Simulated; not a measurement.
Values are calculated unless marked as measured or tabulated.
Pa4+, configuration [Rn] 5f1.

Level of theory: scalar-relativistic Kohn-Sham, PBEsol, spin-polarised, spherical densities, point nucleus; open shells are filled with parallel spins first (spin-orbit coupling, left out, can overturn this in heavy ions) (a radial shooting solver on a logarithmic mesh with Libxc functionals).

Energy parts (Ry):
part                        energy
total                  -54393.4909
kinetic                 63759.7241
electron-nucleus      -137287.6262
Hartree                 20044.0733
exchange-correlation     -909.6621

Orbitals (lengths in bohr, moments of r in powers of bohr; r(90%) holds 90 % of the orbital's charge):
orbital  occ.  eigenvalue (Ry)  r(90%)      <r>
1s down     1        -8309.471  0.0256  0.01386
1s up       1        -8309.471  0.0256  0.01386
2s up       1        -1549.452  0.0909  0.05823
2s down     1        -1549.452  0.0909  0.05823
2p up       3        -1291.834  0.0885  0.05413
2p down     3        -1291.834  0.0885  0.05413
3s up       1        -391.7960   0.221   0.1502
3s down     1        -391.7895   0.221   0.1502
3p up       3        -320.1220   0.231   0.1543
3p down     3        -320.1152   0.231   0.1543
3d up       5        -257.0716   0.217   0.1403
3d down     5        -257.0663   0.217   0.1403
4s up       1        -101.1584   0.466   0.3259
4s down     1        -101.1538   0.466   0.3259
4p up       3        -77.74513   0.506   0.3507
4p down     3        -77.74118   0.506   0.3507
4d up       5        -53.88928   0.539   0.3643
4d down     5        -53.88501   0.539   0.3643
4f up       7        -28.46913   0.562   0.3622
4f down     7        -28.46256   0.562   0.3622
5s up       1        -24.46910   0.962   0.6814
5s down     1        -24.44627   0.961   0.6811
5p up       3        -17.27527    1.09   0.7672
5p down     3        -17.24439    1.09   0.7666
5d up       5         -9.62924    1.31   0.9031
5d down     5         -9.58913    1.31   0.9023
6s up       1         -6.01010    2.08    1.476
6s down     1         -5.96533    2.09    1.478
6p up       3         -4.18587    2.50    1.763
6p down     3         -4.14991    2.51    1.767
5f up       1         -2.81570    2.17    1.382
5f down     0         -2.77168    2.18    1.387

The highest occupied level is 5f up at -38.310 eV. The density falls to 0.001 e/bohr^3 at r = 3.46 bohr. Summed over all electrons, <r^2> = 47.44 bohr^2, which gives a Langevin (diamagnetic) susceptibility term of -37.6 x 10^-6 cm^3/mol. Spin moment in Bohr magnetons: 1. For comparison, the ionisation energy in NIST's Atomic Spectra Database is 44.3 eV (theoretical). In exact Kohn-Sham theory the highest level is minus the ionisation energy, but local and semilocal functionals leave it too shallow, through self-interaction and a potential that decays too fast; potentials with the right tail come closer.

Cost: the run behind this took 0.38 s of wall time on one thread (processor not recorded).
